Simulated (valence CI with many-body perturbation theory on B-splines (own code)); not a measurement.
## E1 transitions of Db⁹⁰⁺

Computed by relativistic CI+MBPT: five valence electrons over a frozen Dirac-Fock core [Ne], a basis of 9 s, 9 p, 8 d, 6 f, 3 g, 1 h functions for each j, with the one-electron correlation potential Σ1 (screened to all orders), the two-electron term Σ2, the three-electron term Σ3, Breit, model QED; selected single and double excitations, second order for the rest (own B-spline code, finite nucleus).

No measured spectrum was set against this ion. As an estimate, large intervals hold to a few tenths of a per cent, small ones and those within an open d or f shell to about a per cent. Among the levels kept, up to 630 cm⁻¹ of a level comes from second order outside the variational space, and about a tenth of that is noise between levels of different J, which matters for small intervals.

Lines 201 to 225 of 225 in falling wavelength, among levels below 245.62 Ry, chosen from the strongest by gf and those to the six lowest levels. Wavelengths and rates use the calculated energies. Electric multipoles are in the length gauge, E1 and E2 with the static RPA response of the core. Weak lines are less certain than strong ones. Lines between different terms over intervals too small for the method are left out, as are lines whose strength nearly cancels. The highest levels of a list are the least certain.

Levels are named by their leading jj configuration (3d3/2^4 stands for four electrons in 3d with j = 3/2), which in mixed levels can hold well under half, so a name can repeat and another be missing. Letters in brackets count levels of one name in rising energy.

```
λ vac (Å)                               Upper                       Lower   A (s⁻¹)  S (a.u.) with core polarisation  S without
    4.958  (3s^2 3p1/2 3d3/2 3d5/2) J=5/2 [c]  (3s^2 3p1/2^2 3d5/2) J=5/2  1.54e+14                         5.54e-02   5.61e-02
    4.956  (3s^2 3p1/2 3d3/2 3d5/2) J=7/2 [b]  (3s^2 3p1/2^2 3d5/2) J=5/2  1.33e+14                         6.37e-02   6.45e-02
    4.950  (3s^2 3p1/2 3p3/2 3d3/2) J=1/2 [c]  (3s^2 3p1/2^2 3p3/2) J=3/2  1.30e+14                         1.56e-02   1.58e-02
    4.939          (3s^2 3p1/2 3d3/2^2) J=1/2  (3s^2 3p1/2^2 3d3/2) J=3/2  1.26e+14                         1.49e-02   1.51e-02
    4.934  (3s^2 3p1/2 3p3/2 3d3/2) J=3/2 [c]  (3s^2 3p1/2^2 3p3/2) J=3/2  1.97e+14                         4.66e-02   4.71e-02
    4.932  (3s^2 3p1/2 3d3/2 3d5/2) J=3/2 [b]  (3s^2 3p1/2^2 3d5/2) J=5/2  1.53e+14                         3.62e-02   3.66e-02
    4.920          (3s^2 3p1/2 3d3/2^2) J=3/2  (3s^2 3p1/2^2 3d3/2) J=3/2  1.93e+14                         4.53e-02   4.58e-02
    4.435      (3s 3p1/2^2 3p3/2 3d5/2) J=5/2  (3s^2 3p1/2^2 3d3/2) J=3/2  1.51e+08                         3.89e-08   3.91e-08
    4.407  (3s 3p1/2^2 3p3/2 3d5/2) J=3/2 [a]  (3s^2 3p1/2^2 3d3/2) J=3/2  4.11e+11                         6.95e-05   7.02e-05
    4.369  (3s^2 3p1/2 3p3/2 3d5/2) J=3/2 [a]  (3s^2 3p1/2^2 3p3/2) J=3/2  2.27e+11                         3.74e-05   3.77e-05
    4.369  (3s^2 3p1/2 3d3/2 3d5/2) J=5/2 [a]  (3s^2 3p1/2^2 3d3/2) J=3/2  1.03e+07                         2.54e-09   2.55e-09
    4.361  (3s^2 3p1/2 3p3/2 3d5/2) J=5/2 [a]  (3s^2 3p1/2^2 3p3/2) J=3/2  4.35e+10                         1.07e-05   1.08e-05
    4.355      (3s 3p1/2^2 3p3/2 3d5/2) J=1/2  (3s^2 3p1/2^2 3d3/2) J=3/2  5.69e+10                         4.64e-06   4.68e-06
    4.350  (3s 3p1/2^2 3p3/2 3d5/2) J=3/2 [b]  (3s^2 3p1/2^2 3d3/2) J=3/2  3.53e+10                         5.74e-06   5.80e-06
    4.346  (3s^2 3p1/2 3d3/2 3d5/2) J=5/2 [b]  (3s^2 3p1/2^2 3d3/2) J=3/2  3.34e+09                         8.12e-07   8.25e-07
    4.343  (3s^2 3p1/2 3d3/2 3d5/2) J=3/2 [a]  (3s^2 3p1/2^2 3d3/2) J=3/2  1.24e+11                         2.01e-05   2.03e-05
    4.332      (3s^2 3p1/2 3d3/2 3d5/2) J=1/2  (3s^2 3p1/2^2 3d3/2) J=3/2  9.22e+09                         7.40e-07   7.47e-07
    4.326  (3s^2 3p1/2 3p3/2 3d5/2) J=5/2 [b]  (3s^2 3p1/2^2 3p3/2) J=3/2  1.56e+10                         3.74e-06   3.77e-06
    4.294  (3s^2 3p1/2 3p3/2 3d5/2) J=3/2 [b]  (3s^2 3p1/2^2 3p3/2) J=3/2  1.59e+11                         2.49e-05   2.51e-05
    4.289      (3s^2 3p1/2 3p3/2 3d5/2) J=1/2  (3s^2 3p1/2^2 3p3/2) J=3/2  3.89e+11                         3.03e-05   3.06e-05
    4.234  (3s^2 3p1/2 3d3/2 3d5/2) J=5/2 [c]  (3s^2 3p1/2^2 3d3/2) J=3/2  8.71e+09                         1.96e-06   1.98e-06
    4.214  (3s^2 3p1/2 3d3/2 3d5/2) J=3/2 [b]  (3s^2 3p1/2^2 3d3/2) J=3/2  5.29e+10                         7.81e-06   7.90e-06
    3.998          (3s 3p1/2^2 3d3/2^2) J=3/2  (3s^2 3p1/2^2 3p3/2) J=3/2  2.45e+05                         3.09e-11   4.61e-11
    3.977          (3s 3p1/2^2 3d3/2^2) J=5/2  (3s^2 3p1/2^2 3p3/2) J=3/2  6.50e+10                         1.21e-05   1.23e-05
    3.932          (3s 3p1/2^2 3d3/2^2) J=1/2  (3s^2 3p1/2^2 3p3/2) J=3/2  1.52e+08                         9.10e-09   9.83e-09
```

The calculation behind this took 2.6 min (wall time) on one thread of Intel Xeon Platinum 8488C (Sapphire Rapids). The host was shared with other jobs, which can slow a run.
